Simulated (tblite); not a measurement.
Compound: C7H10F (doublet state).
Z-matrix (Å and degrees, GFN2-xTB geometry), rows numbered from 1:
```
C 
C   1  1.3742
C   2  1.3816  1  121.99
C   3  1.4870  2  124.70  1  -178.95
C   4  1.5259  3  112.42  2   -14.77
C   5  1.5212  4  108.85  3    45.11
F   6  1.3858  5  109.74  4   174.33
C   2  1.5107  1  118.35  3   179.20
H   1  1.0743  2  121.36  3   179.68
H   1  1.0745  2  121.25  3    -0.55
H   3  1.0799  2  118.65  1    -1.38
H   4  1.0944  3  109.82  2  -137.60
H   4  1.0988  3  108.72  2   106.58
H   5  1.0910  4  110.79  3   166.24
H   5  1.0917  4  110.22  3   -74.05
H   6  1.0980  5  110.69  4    58.05
H   8  1.0915  2  110.08  1    37.92
H   8  1.0944  2  109.28  1   -79.90
```

Calculated harmonic vibrations of the isolated species, GFN2-xTB (tblite), most abundant isotopes, no scaling. Errors from tens to a few hundred cm⁻¹ against measured bands are possible. One conformer, not necessarily the lowest. Open shells enter through the occupations alone, without spin polarisation, and single modes of such species can be off by tens of per cent.

Harmonic wavenumbers (cm⁻¹): 93.8, 157.2, 221.1, 287.3, 383.9, 406.1, 426.8, 469.6, 494.0, 532.8, 634.5, 702.8, 753.5, 826.5, 889.0, 923.1, 932.7, 941.6, 1014.7, 1028.0, 1050.2, 1101.5, 1111.5, 1154.0, 1194.6, 1222.1, 1261.6, 1272.5, 1286.2, 1318.2, 1329.1, 1344.2, 1378.2, 1447.3, 1468.1, 1479.5, 1488.9, 1493.5, 2878.8, 2902.6, 2947.3, 2955.8, 2988.1, 2991.4, 3000.0, 3081.7, 3123.4, 3158.2.

A = 3235, B = 1724, C = 1180 MHz; mass 113.077 u (most abundant isotopes); point group C1, symmetry number 1; spin multiplicity 2.

Problem. Zero-point energy?

Solution. Half the sum of the wavenumbers: 32774 cm⁻¹ = 93.70 kcal/mol.

Problem. What is S at 500 K and 1 bar for an ideal gas of classical rigid rotors and harmonic oscillators?

Solution. Translation 42.68, rotation 29.82, vibration 34.02, spin (R ln 2) 1.38: S = 107.9 cal/(mol K).

Problem. And Cp and H(500 K) − H(0)?

Solution. Cp = 51.10 cal/(mol K), of which vibrations give 43.15 (their classical limit is 48 R = 95.4); H(500 K) − H(0) = 13.90 kcal/mol without the zero-point energy, 9.92 from vibrations.

Problem. How do the functions run with temperature in this model?

Solution. 
| T (K) | S (cal/(mol K)) | Cp (cal/(mol K)) | H − H(0) (kcal/mol) | G − H(0) (kcal/mol) | ln q(vib) |
| --- | --- | --- | --- | --- | --- |
| 50 | 56.3 | 9.7 | 0.42 | -2.39 | 0.08 |
| 100 | 64.1 | 13.3 | 1.00 | -5.41 | 0.48 |
| 298.15 | 86.6 | 32.1 | 5.41 | -20.40 | 3.33 |
| 373.15 | 94.6 | 39.7 | 8.11 | -27.20 | 4.67 |
| 750 | 131.8 | 66.8 | 28.79 | -70.09 | 12.23 |
| 1000 | 152.5 | 76.8 | 46.82 | -105.69 | 17.24 |

q(vib) and H(0) count from the zero-point level.

Problem. Blend soft modes into free rotors: weight 1/[1 + (100 cm⁻¹/ν̃)⁴] for the oscillator and the rest for a rotor with moment μB/(μ + B), μ = h/(8π²ν), B = 10⁻⁴⁴ kg m². What vibrational entropy results?

Solution. 33.26 cal/(mol K) in place of 34.02, which changes −T·S at 500 K by +0.38 kcal/mol.

Problem. Which modes carry the vibrational entropy at 500 K?

Solution. 93.8 cm⁻¹: 4.60; 157.2 cm⁻¹: 3.58; 221.1 cm⁻¹: 2.92; 287.3 cm⁻¹: 2.42; 383.9 cm⁻¹: 1.89; 406.1 cm⁻¹: 1.79 cal/(mol K); the other 42 give 16.83 together.

Problem. What must be added to the electronic energy to get the Gibbs energy at 500 K and 1 bar?

Solution. ZPE + [H(500 K) − H(0)] − T·S = 93.70 + 13.90 − 53.95 = 53.65 kcal/mol.

Hindered rotation and anharmonicity are outside this model. Other conformers, if any are populated, would add a mixing term that is left out. The structure is chiral; the term R ln 2 for an equal mix with its mirror image is left out.

The GFN2-xTB harmonic vibrations run behind this (18 atoms in its input) took 0.45 s of wall time on one thread of Arm Neoverse V2. The host was shared with other jobs.
